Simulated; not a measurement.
Basis sets compared for [Mo(1,7-C2B9H11)(CO)3]2- (C5H11B9MoO3²⁻). Charge -2, multiplicity 1. Geometry r2SCAN-D4/def2-SVP. The program on 2 threads of AMD EPYC 7R13 on a shared host and a share (18 GiB) of an NVIDIA H100 80GB HBM3; times are rough, and most runs start from earlier orbitals.

```xyz
29

B     0.131    2.033    1.447
B     1.537    1.411    0.549
B     0.183    2.125   -0.330
B    -0.887    0.626    1.873
B     0.914    0.606   -0.918
B    -1.317    1.641    0.487
B    -0.093   -0.856    1.228
B    -1.456   -0.136    0.346
B     0.878    0.484    1.912
C    -0.743    0.803   -0.880
C     1.302   -0.274    0.449
C    -1.660   -2.270   -2.036
C     0.277   -3.406   -0.615
C     0.896   -1.883   -2.727
Mo   -0.119   -1.589   -1.108
O    -2.624   -2.665   -2.603
O     0.529   -4.517   -0.287
O     1.538   -2.033   -3.711
H    -1.297    1.031   -1.794
H     2.241   -0.832    0.502
H     0.210    3.029    2.135
H     2.656    1.874    0.580
H     0.249    3.145   -0.981
H    -1.553    0.612    2.888
H     1.607    0.709   -1.901
H    -2.297    2.348    0.399
H    -0.046   -1.842    1.931
H    -2.612   -0.490    0.264
H     1.557    0.317    2.902
```

In the def2 sets Mo takes a core potential; there is no spin–orbit coupling. Single mean-field runs in def2-TZVP are fitted with def2-universal-jkfit. A multiply charged anion in the gas phase is held together partly by the finite basis. At PBE-D4/def2-SVP, PBE-D4/def2-TZVP, PBE0-D4/def2-SVP, PBE0-D4/def2-TZVP the highest occupied level of the charge -2 singlet lies above zero (up to 2.69 eV). The electron is either unbound and held by the finite basis, or the level is raised by self-interaction error.

| level | functions | energy (Eh) | HOMO (eV) | LUMO (eV) | wall time |
| --- | --- | --- | --- | --- | --- |
| PBE-D4/def2-SVP | 324 | -713.8046 | 2.69 | 5.80 | 2.9 s |
| PBE0-D4/def2-SVP | 324 | -713.8126 | 1.72 | 6.55 | 3 s |

Q: Estimate the rows for PBE-D4/def2-TZVP (with forces), PBE0-D4/def2-TZVP.

A: 
```tsv
level	functions	energy (Eh)	HOMO (eV)	LUMO (eV)	wall time
PBE-D4/def2-TZVP (with forces)	633	-714.5341	2.42	5.48	5.5 s
PBE0-D4/def2-TZVP	633	-714.5328	1.52	6.12	6 s
```
